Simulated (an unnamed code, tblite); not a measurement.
Spin states of RuCp2 (C₁₀H₁₀Ru), formally d⁶, each relaxed with PBE-D4/def2-SVP in the unnamed code. Electronic energies in the gas phase.

In the def2 sets Ru takes a core potential; there is no spin–orbit coupling. The xTB rows come from tblite. Correlated methods freeze 10 core orbitals; core or outer-core shells of Ru are correlated, in sets that lack core-valence functions.

Singlet geometry (D5 within 0.1 Å):

```xyz
21

Ru    0.000    0.000    0.000
C    -1.463    0.417   -1.562
C    -1.765    1.215   -0.401
C    -2.042    0.320    0.695
C    -1.910   -1.031    0.210
C    -1.552   -0.971   -1.185
H    -1.220    0.799   -2.562
H    -1.793    2.311   -0.361
H    -2.317    0.616    1.715
H    -2.067   -1.944    0.797
H    -1.389   -1.831   -1.846
C     1.779   -1.212    0.348
C     1.468   -0.468    1.543
C     1.541    0.936    1.225
C     1.898    1.060   -0.166
C     2.045   -0.268   -0.708
H     1.819   -2.305    0.262
H     1.229   -0.895    2.525
H     1.369    1.765    1.923
H     2.045    1.999   -0.713
H     2.323   -0.516   -1.739
```

Triplet geometry:

```xyz
21

Ru    0.002    0.003    0.000
C    -1.541    1.534    0.419
C    -0.626    1.493    1.523
C    -0.797    0.210    2.175
C    -1.912   -0.465    1.586
C    -2.262    0.275    0.413
H    -1.717    2.376   -0.261
H     0.045    2.295    1.854
H    -0.243   -0.121    3.063
H    -2.278   -1.463    1.854
H    -3.048    0.006   -0.304
C     0.601   -1.464   -1.543
C     1.517   -1.557   -0.443
C     2.268   -0.318   -0.405
C     1.941    0.460   -1.559
C     0.808   -0.169   -2.165
H    -0.086   -2.242   -1.898
H     1.668   -2.418    0.219
H     3.058   -0.086    0.322
H     2.335    1.455   -1.802
H     0.267    0.196   -3.047
```

Run but left out: HF/STO-3G, MP2/def2-SVP (triplet: ⟨S²⟩ 2.22 to 2.37, where a pure state has 2.00).

Only these spin states were relaxed. A quintet, which d6 allows, wasn't run and may lie lower.

```
              level  triplet − singlet (kJ/mol)  lowest of these                                                                            remarks
           GFN1-xTB                       200.7          singlet                                                                                  –
        HF/def2-SVP                        99.1          singlet  spin-contaminated (⟨S²⟩ 2.22) (triplet), test for broken spin undecided (singlet)
   PBE-D4/def2-TZVP                       262.5          singlet                                                                                  –
r2SCAN-D4/def2-TZVP                       246.4          singlet                                                                                  –
```

Task: Estimate the rows for GFN2-xTB, PBE0-D4/def2-TZVP, ωB97M-V/def2-TZVP, B2PLYP/def2-TZVP.

Result: 
| level | triplet − singlet (kJ/mol) | lowest of these | remarks |
| --- | --- | --- | --- |
| GFN2-xTB | 149.8 | singlet | – |
| PBE0-D4/def2-TZVP | 249.7 | singlet | – |
| ωB97M-V/def2-TZVP | 244.8 | singlet | – |
| B2PLYP/def2-TZVP | 266.0 | singlet | test for broken spin undecided (singlet) |

The xTB methods have no spin-polarisation term.

Task: How do the metal–ligand distances follow the spin state?

Result: 
```json
{"state": "singlet", "donor atoms": "10", "mean metal–ligand distance (Å)": "2.180", "range (Å)": "2.18–2.18", "Mulliken spin on the metal (PBE0)": "0"}
{"state": "triplet", "donor atoms": "10", "mean metal–ligand distance (Å)": "2.321", "range (Å)": "2.21–2.53", "Mulliken spin on the metal (PBE0)": "1.73"}
```

⟨S²⟩ at PBE0-D4/def2-TZVP: singlet 0.00 (pure 0.00), triplet 2.03 (pure 2.00).

Timing (inputs of 21 atoms), wall time on Intel Xeon Platinum 8488C: MP2/def2-SVP single point in the unnamed code (2 runs), 5.5 to 12 s each on 4 threads; PBE-D4/def2-TZVP single point in the unnamed code (2 runs), 9.5 to 13 s each on 4 threads; PBE0-D4/def2-TZVP single point in the unnamed code (2 runs), 13 to 48 s each on 4 threads; PBE-D4/def2-SVP relaxation in the unnamed code (2 runs), 12 to 86 s each on 4 threads; wB97M-V/def2-TZVP single point in the unnamed code (2 runs), 33 s to 3.6 min each on 4 threads. The times give a sense of scale, and aren't a controlled comparison. The hosts were shared, and the unnamed code was a development build.
